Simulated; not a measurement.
CH₂BFTe, SMILES `FB1C[Te]1`, relaxed with RKS PBE-D4/def2-SVP from a rough embedded geometry. The force threshold is 0.03 eV/Å; the program also tests the step.

The species carries charge 0 and has multiplicity 1. Te takes the def2 core potential.

Start:

```xyz
6

F    -1.151    0.170    2.056
B    -0.203    0.076    0.903
C     0.059   -0.082   -0.632
Te    1.898    0.129   -0.074
H    -0.358    0.799   -1.221
H    -0.243   -1.093   -1.031
```

| step | energy (eV) | largest force (eV/Å) | largest move (Å) |
| --- | --- | --- | --- |
| 1 | -11746.4766 | 6.224 | 0.000 |
| 2 | -11748.0021 | 2.903 | 0.194 |
| 3 | -11748.3208 | 1.529 | 0.195 |
| 4 | -11748.3449 | 1.352 | 0.071 |
| 5 | -11748.3950 | 0.153 | 0.050 |
| 6 | -11748.3964 | 0.114 | 0.025 |
| 7 | -11748.3978 | 0.051 | 0.014 |
| 8 | -11748.3979 | 0.033 | 0.003 |
| 9 | -11748.3980 | 0.004 | 0.002 |

End:

```xyz
6

F    -0.898    0.159    1.932
B    -0.116    0.091    0.870
C    -0.172   -0.085   -0.650
Te    1.924    0.161    0.282
H    -0.430    0.753   -1.321
H    -0.307   -1.079   -1.113
```

It took 13 s on 2 threads of an Arm Neoverse V1 on a shared host, with 0.14 GiB of host memory at the peak.
